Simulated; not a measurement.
Species: Cm XVII. Configuration: [Hg] (the NIST ground configuration). All-electron calculation, Dirac Kohn-Sham, PBE, spin-unpolarised, spherical densities, finite nucleus; Fermi nuclear charge, rms radius 5.8153 fm. Program: a radial shooting solver on a logarithmic mesh with Libxc functionals.

Normalised radial functions P(r) = r R(r) (large component), r in bohr:

```
   r/bohr * 5s1/2, o 5p3/2 (the largest magnitude, 1.57, reaches the edge; | marks zero, & curves that meet)
 0.001598                             o   *
 0.001831                             o   *
 0.002114                             o   *
 0.002422                             o    *
 0.002797                             o    *
 0.003205                             |o   *
 0.003701                             |o   *
  0.00424                             |o   *
 0.004897                             |o   *
  0.00561                             |o   *
 0.006479                             | o  *
 0.007423                             | o  *
 0.008573                             | o *
 0.009822                             |  &
  0.01125                             | * o
    0.013                             |*  o
  0.01489                             *    o
   0.0172                           * |     o
   0.0197                         *   |     o
  0.02275                        *    |      o
  0.02607                      *      |      o
   0.0301                     *       |       o
  0.03449                     *       |      o
  0.03983                      *      |     o
  0.04563                       *     |    o
   0.0527                          *  | o
  0.06038                             &
  0.06973                         o   |    *
  0.07989                      o      |       *
  0.09226                    o        |          *
   0.1057                   o         |          *
   0.1221                   o         |        *
   0.1399                      o      |   *
   0.1615                           *o|
   0.1851                    *        |    o
    0.212               *             |         o
   0.2448             *               |             o
   0.2805                *            |             o
    0.324                        *    |          o
   0.3712                             |  o *
   0.4286                       o     |               *
   0.4911              o              |                      *
   0.5672       o                     |                          *
   0.6498    o                        |                         *
   0.7504     o                       |                    *
   0.8597          o                  |              *
   0.9929               o             |        *
    1.138                    o        |    *
    1.314                         o   | *
    1.505                           o |*
    1.738                            o*
    1.991                             &
      2.3                             &
    2.635                             &
    3.043                             &
    3.486                             &
```

5s1/2: eigenvalue -665.72 eV, 4 radial nodes at r = 0.0143, 0.0594, 0.154, 0.348 bohr, <r> = 0.607 bohr, 90 % of the charge inside 0.853 bohr. 5p3/2: eigenvalue -518.61 eV, 3 radial nodes at r = 0.0592, 0.167, 0.390 bohr, <r> = 0.696 bohr, 90 % of the charge inside 0.982 bohr.

Run time: the calculation behind this needed 0.15 s of wall time on one thread (processor not recorded).
